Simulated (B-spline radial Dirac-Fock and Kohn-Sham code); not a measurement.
**Binding energies of Bk⁶⁺ at several levels of theory**

System: Bk⁶⁺ in the configuration [Rn] 5f5.

The density-functional columns are spherical, spin-unpolarised Dirac-Kohn-Sham results without Breit or QED terms: −ε is minus the orbital energy of the initial state and ΔSCF the difference of two total energies. The reference in the last column comes from relaxed Dirac-Fock hole states (ΔSCF) with Breit and QED corrections and a finite nucleus. All numbers are from an atomic code on a B-spline grid, in eV; a selection of levels is shown. The Kohn-Sham columns are given as differences from the reference. For the 1s level of heavy atoms much of the gap between ΔSCF and the reference is the Breit and QED part, -888.3 eV here; for other levels the error of the functional can be larger.

| level | PBE −ε − DF | PBE ΔSCF − DF | LDA −ε − DF | LDA ΔSCF − DF | Dirac-Fock |
| --- | --- | --- | --- | --- | --- |
| K (1s) | +139.6 | +988.3 | +45.1 | +890.2 | 131644.1 |
| L1 (2s) | -172.6 | -6.7 | -188.5 | -22.2 | 25362.8 |
| L2 (2p1/2) | -96.2 | +122.9 | -104.5 | +114.8 | 24466.5 |
| L3 (2p3/2) | -156.3 | +7.8 | -159.4 | +4.9 | 19530.9 |
| M1 (3s) | -121.6 | -69.4 | -125.8 | -73.5 | 6651.8 |
| M2 (3p1/2) | -96.6 | -39.8 | -98.5 | -41.5 | 6245.3 |
| M3 (3p3/2) | -101.1 | -53.3 | -101.7 | -53.7 | 5082.9 |
| M4 (3d3/2) | -76.3 | -18.6 | -76.0 | -18.3 | 4452.8 |
| M5 (3d5/2) | -80.0 | -25.1 | -79.7 | -24.8 | 4227.2 |
| N1 (4s) | -74.9 | -50.4 | -76.9 | -52.4 | 1852.4 |
| N2 (4p1/2) | -64.3 | -39.7 | -65.3 | -40.5 | 1665.6 |
| N3 (4p3/2) | -62.9 | -40.6 | -63.7 | -41.4 | 1351.6 |
| N4 (4d3/2) | -48.0 | -25.5 | -48.1 | -25.5 | 1056.6 |
| N5 (4d5/2) | -47.8 | -25.9 | -47.9 | -25.9 | 999.9 |
| N6 (4f5/2) | -26.4 | -3.3 | -25.9 | -2.8 | 609.6 |
| N7 (4f7/2) | -26.8 | -4.1 | -26.4 | -3.6 | 594.7 |
| O1 (5s) | -31.8 | -18.3 | -31.6 | -18.0 | 500.6 |
| O2 (5p1/2) | -25.7 | -12.4 | -25.2 | -11.9 | 422.8 |
| O3 (5p3/2) | -26.4 | -14.1 | -26.4 | -14.2 | 344.2 |
| O4 (5d3/2) | -14.6 | -3.1 | -14.4 | -2.9 | 226.7 |
| O5 (5d5/2) | -14.6 | -3.3 | -14.5 | -3.2 | 214.6 |
| O6,7 (5f) | -7.1 | +2.4 | -6.8 | +2.7 | 89.35 |
| P1 (6s) | -11.1 | -2.8 | -10.8 | -2.5 | 140.9 |
| P2 (6p1/2) | -6.6 | +1.2 | -6.2 | +1.6 | 113.1 |
| P3 (6p3/2) | -5.9 | +1.1 | -5.7 | +1.4 | 96.45 |

Values without a named source are computed, but for edge energies of neutral atoms, which are taken from tables.

Timing: one of the runs behind this took 24 s (wall time) on one thread of Arm Neoverse N1. The host was shared, so the time is rough.
